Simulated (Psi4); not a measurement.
C$_{3}$H$_{5}$ (SMILES [CH-]=CC), charge -1, singlet, geometry from GFN2-xTB (a gas-phase anion, which may not be bound at this level); MP2/3-21G in Psi4.

Starting point, a job that works:

Here is a job for Psi4.
```
memory 2 GB

molecule mol {
-1 1
C 
C  1 1.332421
H  1 1.151924 2 109.779846
H  2 1.140406 1 129.244286 3 0.000000
C  2 1.514710 4 109.522069 1 180.000000
H  5 1.091723 2 109.923590 4 -180.000000
H  5 1.102715 6 107.937256 2 -122.674336
H  5 1.102715 6 107.937256 7 -114.651328
}

set basis 3-21g
set reference rhf

energy('mp2')
print_variables()
```

It converges to -115.99088 Eh.

Edit:
```diff
-set basis 3-21g
+set basis 3-1g
 set reference rhf
```

**Question.** What does the program do after this edit?

**Answer.** The basis name is misspelt as 3-1g. The program stops before any SCF cycle: `psi4.driver.qcdb.exceptions.BasisSetNotFound: BasisSet::construct: Unable to find a basis set for atom 1 for key BASIS among:`.

Edit:
```diff
 H  2 1.140406 1 129.244286 3 0.000000
-C  2 1.514710 4 109.522069 1 180.000000
+C  2 1.514710 2 109.522069 1 180.000000
 H  5 1.091723 2 109.923590 4 -180.000000
```

**Question.** What happens when this is run?

**Answer.** Row 5 names one atom for both the bond and the angle. The program stops before any SCF cycle: `Fatal Error: Atom used multiple times on line`.

Edit:
```diff
 H  2 1.140406 1 129.244286 3 0.000000
-C  2 1.514710 4 109.522069 1 180.000000
+C  2 109.522069 4 1.514710 1 180.000000
 H  5 1.091723 2 109.923590 4 -180.000000
```

**Question.** What happens when this is run?

**Answer.** Distance and angle are swapped in row 5. The run doesn't converge: `Could not converge SCF iterations in 100 iterations.`.

Edit:
```diff
-energy('mp2')
+energy('mpp2')
 print_variables()
```

**Question.** What happens when this is run?

**Answer.** The method is misspelt. The program stops before any SCF cycle: `psi4.driver.p4util.exceptions.MissingMethodError: Method=mpp2 is not available for any derivative level. Did you mean? ep2 mp2 omp2 mp3 mp4 mp5 mp6 mp7 mp8 mp9 mp10 mp11 mp12 mp13 mp14 mp15 mp16 mp17 mp18 mp19 mp20 mp21 mp22 mp23 mp24 mp25 mp26 mp27 mp28 mp29 `.
